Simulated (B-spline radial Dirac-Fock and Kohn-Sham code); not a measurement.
**Subshell photoionisation cross sections of Cf²⁺ against photon energy**

System: californium as Cf²⁺ in the configuration [Rn] 5f10.

Input of the calculation (task.json; shells as n, l, electrons):

```json
{"items": [{
  "Z": 98,
  "q": 2,
  "cfg": [[1, 0, 2], [2, 0, 2], [2, 1, 6], [3, 0, 2], [3, 1, 6], [3, 2, 10], [4, 0, 2], [4, 1, 6], [4, 2, 10], [4, 3, 14], [5, 0, 2], [5, 1, 6], [5, 2, 10], [5, 3, 10], [6, 0, 2], [6, 1, 6]],
  "A": 251,
  "rrms": 5.8435,
  "do": ["binding", "quiet", "photo", "scan"],
  "hv": [21.22, 40.81, 150, 297.0, 600, 673.0, 1520.0, 4000, 13400.0, 15000, 27000.0, 40000, 67700.0, 80000, 126000.0, 128000.0]
}]}
```

Command: `python xray_run.py task.json out`

The computed values come from a radial finite-basis atomic code: independent-particle photoionisation in a Dirac-Hartree-Slater potential with a Latter tail, all multipoles, thresholds from Dirac-Fock ΔSCF. Values are in kb per electron; a dash marks an energy below the computed threshold. Values for outer subshells far above threshold carry numerical ripple of a few per cent.

| hν (eV) | 1s | 2s | 4p3/2 | 5p3/2 | 5d5/2 |
| --- | --- | --- | --- | --- | --- |
| 150 | – | – | – | – | 333 |
| 297 | – | – | – | 73.5 | 27.6 |
| 600 | – | – | – | 31.3 | 25.8 |
| 673 | – | – | – | 27.5 | 24.4 |
| 1520 | – | – | 29.2 | 9.12 | 9.71 |
| 4000 | – | – | 6.93 | 1.80 | 1.52 |
| 13400 | – | – | 0.592 | 0.149 | 0.0602 |
| 15000 | – | – | 0.456 | 0.115 | 0.0426 |
| 27000 | – | 1.76 | 0.107 | 0.0269 | 0.00623 |
| 40000 | – | 0.864 | 0.0377 | 0.00948 | 0.00159 |
| 67700 | – | 0.296 | 0.00858 | 0.00217 | 0.000235 |
| 80000 | – | 0.206 | 0.00528 | 0.00134 | 0.000126 |
| 126000 | – | 0.0733 | 0.00137 | 0.000347 | 2.32e-05 |
| 128000 | – | 0.0707 | 0.00130 | 0.000331 | 2.19e-05 |

At 128000 eV the multipoles beyond E1 give 11.6 % of 2s, 38.0 % of 4p3/2, 37.9 % of 5p3/2, 61.0 % of 5d5/2.
